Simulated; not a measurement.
Tuning the range parameter of LC-ωPBE so that −HOMO meets the ionisation energy; basis def2-SVP. System: cis-V(MeOH)2(malonaldehydate)2 (C8H14O6V). Charge 0, multiplicity 4. Geometry: PBE-D4/def2-SVP. The ionised state is a triplet, and HOMO is the level of the spin that leaves.

Geometry of the quartet:

```xyz
29

V    -0.048   -0.198    0.044
O    -0.501   -0.945   -1.960
C    -1.047   -0.062   -2.945
H    -1.176   -1.603   -1.695
H    -1.303   -0.619   -3.871
H    -0.260    0.680   -3.177
H    -1.938    0.475   -2.556
O     0.814    1.639   -0.740
C     2.141    1.993   -0.316
H     0.191    2.351   -0.491
H     2.506    2.876   -0.881
H     2.775    1.114   -0.529
H     2.175    2.188    0.776
O    -0.956   -1.896    0.546
C    -0.338   -3.009    0.773
C     1.040   -3.252    0.647
C     1.989   -2.285    0.247
O     1.746   -1.057   -0.030
H    -0.985   -3.859    1.090
H     1.403   -4.266    0.871
H     3.053   -2.608    0.164
O    -1.771    0.826   -0.096
C    -2.241    1.610    0.813
C    -1.652    1.875    2.066
C    -0.447    1.296    2.519
O     0.313    0.486    1.870
H    -3.204    2.118    0.573
H    -2.178    2.560    2.746
H    -0.100    1.570    3.543
```

```csv
ω (1/bohr),HOMO (eV),LUMO (eV),vertical IE (eV),HOMO + IE (eV)
0.1,-4.14,-0.68,5.42,1.28
0.15,-4.76,-0.13,5.44,0.68
0.2,-5.28,0.30,5.47,0.20
```

Question: Estimate the row for 0.3 bohr⁻¹.

Answer: 
| ω (1/bohr) | HOMO (eV) | LUMO (eV) | vertical IE (eV) | HOMO + IE (eV) |
| --- | --- | --- | --- | --- |
| 0.3 | -6.00 | 0.83 | 5.56 | -0.44 |

Question: Where does the tuning condition hold?

Answer: Near ω = 0.23 bohr⁻¹, by linear interpolation.

Run times: 8 timed runs behind this (inputs of 29 atoms) needed 7 to 14 s of wall time each (median 8.5 s), on one NVIDIA H100 GPU, with 2 threads of AMD EPYC 7R13. Launch command: `dft run in.yaml --threads 2 --pin off --events-out ev --progress --plain --max-ram 20480MiB --backend cuda --devices 0, --max-vram 18GiB`. The hosts and some GPUs were shared with other jobs. The program was a development build.
